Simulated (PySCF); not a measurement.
The PySCF input:
```python
from pyscf import gto, scf, dft

mol = gto.Mole()
mol.atom = '''
    O     1.14390829   -0.50802838    1.52591690
    C     0.76135096   -0.21517267    0.48081884
    O     1.77957711    0.01054888   -0.62397227
    C    -0.66318449    0.09830059   -0.09799297
    F    -0.92633412    1.37710508    0.07663488
    F    -0.64995166   -0.16214470   -1.41006000
    F    -1.55601045   -0.65024898    0.49505731
    H     2.70300355   -0.26866095   -0.40063945
    H     1.51078029   -0.13267302   -1.56656232
'''
mol.basis = 'cc-pvdz'
mol.charge = 1
mol.verbose = 3
mol.build()

mf = dft.RKS(mol)
mf.xc = 'b3lyp'
mf = mf.density_fit(auxbasis='def2-universal-jkfit')
mf.kernel()
```

**Question.** What does this run give for the number of basis functions, HOMO-LUMO gap, nuclear repulsion energy, Mulliken (on the basis functions themselves) charges in atom order?

**Answer.** 
| Quantity | Value |
|---|---|
| number of basis functions | 108 |
| HOMO-LUMO gap | 7.84 eV |
| nuclear repulsion energy | 346.2902 Eh |
| Mulliken (on the basis functions themselves) charges in atom order | O1 0.03, C2 0.18, O3 -0.02, C4 0.53, F5 -0.08, F6 -0.13, F7 -0.06, H8 0.27, H9 0.27 |
